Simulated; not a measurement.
Gas-phase electronic energies from the program, PBE0-D4/def2-TZVP geometries. CCSD(T)/CBS adds triple-zeta CCSD(T) − MP2 to the extrapolated MP2 energy (def2 sets, frozen cores). DFT in def2-TZVPP. B3LYP here is the variant with VWN-RPA as its local correlation; programs differ in this. HSE06 is defined as in plane-wave codes. Scalar relativity is left out up to krypton. Each species was taken in one conformer, which may not be the lowest.

`[CH3][Zn][O][Si](C)(C)C` + dimethylamine → `[CH3][Zn][N](C)C` + trimethylsilanol  (ligand exchange at a Zn–O bond)

| level | ΔE (kJ/mol) | difference from CCSD(T)/CBS |
| --- | --- | --- |
| revPBE-D4 | 54.8 | -11.3 |
| BLYP-D4 | 60.2 | -5.9 |
| CAM-B3LYP-D4 | 65.8 | -0.3 |
| B2PLYP | 64.6 | -1.5 |
| PBE | 55.2 | -10.9 |
| r2SCAN | 61.2 | -4.9 |
| B3LYP | 64.1 | -2.0 |
| r2SCAN0 | 63.8 | -2.3 |
| HSE06 | 59.8 | -6.3 |
| RPA@PBE/def2-TZVPP | 64.2 | -1.9 |
| HF/def2-SVP | 85.6 | 19.5 |
| CCSD/def2-SVP | 76.9 | 10.8 |
| HF/def2-TZVPP | 81.9 | 15.8 |
| CCSD/def2-TZVPP | 67.0 | 0.9 |
| HF/CBS(def2) | 84.3 | 18.2 |
| MP2/CBS(def2) | 62.9 | -3.2 |
| CCSD(T)/CBS | 66.1 | 0 |

Largest T1 diagnostic among the species: 0.014.

Leaving LDA and LC-ωPBE aside and taking each functional with its dispersion term where it has one, the values, not all of them listed here, spread over 16.0 kJ/mol, from revPBE-D4 to BHLYP-D4. LDA lies −7.2 kJ/mol from PBE without D4. From PBE to PBE0 (25 % exact exchange), in def2-TZVPP and without D4, ΔE moves by +4.7 kJ/mol. In def2-TZVPP, CCSD(T) changes the Hartree–Fock value by −17.5 kJ/mol (the triples alone add −2.5 kJ/mol) and MP2 changes it by −20.7 kJ/mol.

CCSD(T)/CBS has its own doubt, a few kJ/mol, so smaller differences from it don't rank the levels.

Wall times of runs on species here (10 to 19 atoms): BLYP-D4/def2-TZVPP single point (4 runs), 1.4 to 7.5 s each on 2 threads, plus one NVIDIA H100 GPU for one of the runs; PBE0-D4/def2-TZVP vibrational analysis (3 runs), 67 s to 2.3 min each on 2 threads, plus one NVIDIA H100 GPU for 2 of the runs. The processor wasn't recorded. Some GPUs were shared with other jobs. The program was a development build.
